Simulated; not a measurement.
Problem. Isoelectronic series with 20 electrons, all held in the configuration [Ar] 3d2, which need not be the ground one along the series. Calculated with a radial shooting solver on a logarithmic mesh with Libxc functionals: Dirac Kohn-Sham, LDA (Slater exchange, Perdew-Wang correlation), spin-unpolarised, spherical densities, point nucleus; open shells are shared between the two j in proportion to 2j + 1. Total energies (hartree) and mean radii <r> (bohr):

ion    E (hartree)   3d5/2    3d3/2   3p3/2    3p1/2
Gd44+   -9619.5705  0.2001   0.1968  0.2271   0.2165
Hf52+  -12532.6217  0.1731   0.1694  0.1967   0.1849
Hg60+  -15923.4075  0.1525   0.1484  0.1731   0.1599
Ra68+  -19851.1528  0.1361   0.1317  0.1543   0.1395
Cm76+  -24400.4431  0.1229   0.1181  0.1388   0.1224
Cn92+  -35955.4002  0.1027  0.09710  0.1150  0.09413

Estimate the row of Rf84+.

Solution. E (hartree) -29698.8593; 3d5/2 0.1120; 3d3/2 0.1067; 3p3/2 0.1259; 3p1/2 0.1075.

Time and hardware: 7 timed runs behind this needed 0.06 to 2.6 s of wall time each (median 0.06 s), on one thread of Arm Neoverse V2. The hosts were shared with other jobs.
